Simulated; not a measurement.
Species: the zinc ion Zn29+. Configuration: 2p1 (not the ground configuration).

Calculated with a radial shooting solver on a logarithmic mesh with Libxc functionals: scalar-relativistic Kohn-Sham, PBE, spin-polarised, spherical densities, point nucleus; open shells are filled with parallel spins first.

Energy parts (hartree):
part                      energy
total                 -113.21140
kinetic                114.33121
electron-nucleus      -227.61784
Hartree                  2.75051
exchange-correlation    -2.67529

Orbitals (lengths in bohr, moments of r in powers of bohr):
orbital  occ.  eigenvalue (hartree)  <1/r>
1s up       0             -451.6948  30.66
2p up       1             -111.2179  7.587
3p up       0             -48.63525  3.348

The highest occupied level is 2p up at -3026.4 eV. The configuration is held as typed, so some empty levels lie below it. The density falls to 0.001 e/bohr^3 at r = 0.57 bohr. Summed over all electrons, <r^2> = 0.03279 bohr^2, which gives a Langevin (diamagnetic) susceptibility term of -0.026 x 10^-6 cm^3/mol.

Run time: the calculation behind this needed 0.02 s on one thread (processor not recorded).
